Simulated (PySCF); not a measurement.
A GIAO shielding run with PySCF (density fitting, non-relativistic, gas phase) on `CCOC1=C[Si@H](N[SiH3])C=C1`, C$_{6}$H$_{13}$NOSi$_{2}$:

```
$ OMP_NUM_THREADS=1 python probes_run.py task.json out

{"job": {"kind": "nmr", "xc": "PBE0", "basis": "pcSseg-1"}, "charge": 0, "multiplicity": 1}
C     -4.342394     0.370245     0.545456
C     -2.949981    -0.192840     0.311346
O     -2.101216     0.871619    -0.064150
C     -0.805766     0.575703    -0.331516
C     -0.182760    -0.613375    -0.287172
Si     1.595231    -0.384373    -0.823551
N      2.723738    -0.914034     0.379784
Si     4.443902    -1.047930     0.245597
C      1.296017     1.477665    -0.980721
C      0.017080     1.731612    -0.703516
H     -5.017330    -0.425956     0.846551
H     -4.310981     1.125875     1.325916
H     -4.715072     0.829428    -0.366294
H     -2.969933    -0.951030    -0.484471
H     -2.567645    -0.667146     1.226641
H     -0.683772    -1.530666    -0.036599
H      1.970815    -1.004974    -2.094584
H      2.369960    -0.881767     1.322550
H      4.881847    -1.719333     1.470364
H      4.715987    -1.842930    -0.949379
H      5.098518     0.260159     0.125963
H      1.983210     2.257518    -1.264070
H     -0.454208     2.703513    -0.721142
```

Hardware: 1 thread of an Arm Neoverse N1, shared host. The job also computes population analyses, field gradients, ring-centre shieldings.

Q: How large is the calculation?

A: 92 electrons, 249 basis functions and 1331 auxiliary functions.

Q: How long does it take, and how much memory does it need?

A: 2.4 min of wall time, with 14 SCF cycles and 5 response iterations; peak memory 1.1 GiB. Times on a shared host scatter by some tens of per cent.
